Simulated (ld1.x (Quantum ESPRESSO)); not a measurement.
PBE ultrasoft dataset for hydrogen, scalar-relativistic all-electron reference.

ld1.x (Quantum ESPRESSO) 7.5 was run on this input:

```
&input
   title='H', zed=1., rel=1, dft='PBE', iswitch=3,
   config='1s0.5 2p-2',
   nld=2, rlderiv=1.30, eminld=-3.0, emaxld=5.0, deld=0.02
 /
 &inputp
   pseudotype=3, tm=.true., lloc=-1, rcloc=0.90,
   nlcc=.false.,
   file_pseudopw='H.UPF', file_wfcaegen='ae.wfc', file_wfcncgen='nc.wfc', file_beta='beta', file_chi='chi', file_wfcusgen='us.wfc'
 /
3
1S  1  0   0.50   0.00  0.95  1.20  0.0
1S  1  0   0.00  -0.40  0.95  1.20  0.0
2P  2  1  -2.00  -0.05  0.85  1.05  0.0
 &test
   configts(1)='1s0.5'
 /
```

Command:

```bash
ld1.x < H.in > H.out
```

Output (shortened: banner, matrices, multipoles, cross overlaps and the repeated all-electron block are left out):

```
Program LD1 v.7.5

     !!!!!!!!!!!!!!!!!!! WARNING !!!!!!!!!!!!!!!!!!!!!!!
     Message from routine ld1_readin:
     US requires at least two energies per channel 2P
     !!!!!!!!!!!!!!!!!!!!!!!!!!!!!!!!!!!!!!!!!!!!!!!!!!!
     --------------------------- All-electron run ----------------------------

     H
     scalar relativistic calculation

     atomic number is  1.00
     dft =PBE   lsd =0 sic =0 latt =0  beta=0.20 tr2=1.0E-14
     Exchange-correlation= PBE
                           (   1   4   3   4   0   0   0)
     mesh = 929 r(mesh) =  99.48432 a.u. xmin = -7.00 dx = 0.01250
     1 Ry =  13.60569312 eV, c = 137.03599908

     n l     nl                  e(Ry)          e(Ha)          e(eV)
     1 0     1S 1( 0.50)        -0.9320        -0.4660       -12.6809

     final scf error:  2.8E-15 reached in  14 iterations

     Etot =      -0.567897 Ry,      -0.283948 Ha,      -7.726632 eV

     Ekin =       0.559180 Ry,       0.279590 Ha,       7.608032 eV
     Encl =      -1.057504 Ry,      -0.528752 Ha,     -14.388075 eV
     Eh   =       0.165153 Ry,       0.082576 Ha,       2.247016 eV
     Exc  =      -0.234726 Ry,      -0.117363 Ha,      -3.193605 eV

     normalization and overlap integrals

     s(1S/1S) =  1.000000  <r> =   1.4210  <r2> =    2.7009  r(max) =   0.9394

     ------------------------ End of All-electron run ------------------------

     --------------------- Generating US pseudopotential ---------------------

      Generating local potential from pseudized AE potential:
      Matching radius rcloc =   0.9000

      Local pseudo, rcloc= 0.905 Estimated cut-off energy=    27.37 Ry

      Wfc   1S  rcut= 0.951  Using Troullier-Martins method
      Wfc-us  1S rcutus= 1.191  Estimated cut-off energy=    32.05 Ry

      Wfc   1S  rcut= 0.951  Using Troullier-Martins method
      Wfc-us  1S rcutus= 1.191  Estimated cut-off energy=    33.74 Ry

      Wfc   2P  rcut= 0.839  Using Troullier-Martins method
      Wfc-us  2P rcutus= 1.051  Estimated cut-off energy=    62.23 Ry

     ------------------- End of pseudopotential generation -------------------

     Computing logarithmic derivative in   1.29210
     Computing logarithmic derivative in   1.29210
     Computing the partial wave expansion
     R is outside the sphere for l=    0 j= 0.00
     R is outside the sphere for l=    0 j= 0.00
     R is outside the sphere for l=    1 j= 0.00

     ---------------------- Testing the pseudopotential ----------------------

     H
     scalar relativistic calculation

     atomic number is  1.00   valence charge is  1.00
     dft =PBE   lsd =0 sic =0 latt =0  beta=0.20 tr2=1.0E-14
     mesh = 929 r(mesh) =  99.48432 xmin = -7.00 dx = 0.01250

     n l     nl             e AE (Ry)        e PS (Ry)    De AE-PS (Ry)
     1 0     1S   1( 0.50)       -0.93203       -0.93203        0.00000

     eps = 6.8E-15  iter =  2

     Etot =      -0.567897 Ry,      -0.283948 Ha,      -7.726632 eV
     Etotps =    -0.567754 Ry,      -0.283877 Ha,      -7.724685 eV

     Ekin =       0.498282 Ry,       0.249141 Ha,       6.779471 eV
     Encl =      -0.941448 Ry,      -0.470724 Ha,     -12.809058 eV
     Ehrt =       0.165006 Ry,       0.082503 Ha,       2.245021 eV
     Ecxc =      -0.234296 Ry,      -0.117148 Ha,      -3.187755 eV
     Epseu=      -0.055298 Ry,      -0.027649 Ha,      -0.752362 eV

     ---------------------- End of pseudopotential test ----------------------
```

Generation and configuration tests took about 0.24 s on one core of a shared server CPU.

Transferability test of the new file with ld1.x, input:

```
&input
   title='H', zed=1., rel=1, dft='PBE', iswitch=2,
   config='1s0.5 2p-2'
 /
 &test
   file_pseudo='H.UPF', nconf=2,
   configts(1)='1s0.5',
   configts(2)='1s1'
 /
```

```bash
ld1.x < H.test.in > H.test.out
```

Pseudopotential blocks of its output, shortened (energy terms left out):

```
     ---------------------- Testing the pseudopotential ----------------------

     n l     nl             e AE (Ry)        e PS (Ry)    De AE-PS (Ry)
     1 0     1S   1( 0.50)       -0.93203       -0.93203        0.00000

     eps = 6.8E-15  iter =  2

     Etot =      -0.567897 Ry,      -0.283948 Ha,      -7.726632 eV
     Etotps =    -0.567754 Ry,      -0.283877 Ha,      -7.724685 eV

     ---------------------- End of pseudopotential test ----------------------

          ---------------------- Testing the pseudopotential ----------------------

     n l     nl             e AE (Ry)        e PS (Ry)    De AE-PS (Ry)
     1 0     1S   1( 1.00)       -0.47721       -0.47732        0.00011

     eps = 1.6E-15  iter = 15

     Etot =      -0.917879 Ry,      -0.458940 Ha,     -12.488386 eV
     Etotps =    -0.917777 Ry,      -0.458888 Ha,     -12.486988 eV
     dEtot_ae =      -0.349982 Ry
     dEtot_ps =      -0.350023 Ry,   Delta E=       0.000040 Ry

     ---------------------- End of pseudopotential test ----------------------
```
